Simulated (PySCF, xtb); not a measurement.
Ligand exchange on a metal centre used in film growth or etching (Hf N(CH3)2-H). Gas-phase values, no solvent. One relaxed conformer stands for each flexible species; it need not be the lowest.

Quantity: redistribution energy (mixed species minus the weighted end members), in kcal/mol.

Level 1: B3LYP/6-31G* (LANL2DZ on Hf) // r2SCAN-D4/def2-SVP (PySCF)
Level 2: SVWN5/6-31G* (LANL2DZ on Hf) // r2SCAN-D4/def2-SVP (PySCF)
Level 3: HF/6-31G* (LANL2DZ on Hf) // r2SCAN-D4/def2-SVP (PySCF)
Level 4: GFN2-xTB (xtb)

| species | level 2 | level 3 | level 4 |
|---|---|---|---|
| 2 of 4 N(CH3)2 replaced by H: [Hf(N(CH3)2)2(H)2] | -14.5 | -8.63 | 8.45 |
| 3 of 4 N(CH3)2 replaced by H: [Hf(N(CH3)2)(H)3] | -10.6 | -6.82 | 8.20 |

Q: What does level 1 give for each?

A: 
- 2 of 4 N(CH3)2 replaced by H: [Hf(N(CH3)2)2(H)2]: -11.8
- 3 of 4 N(CH3)2 replaced by H: [Hf(N(CH3)2)(H)3]: -8.93
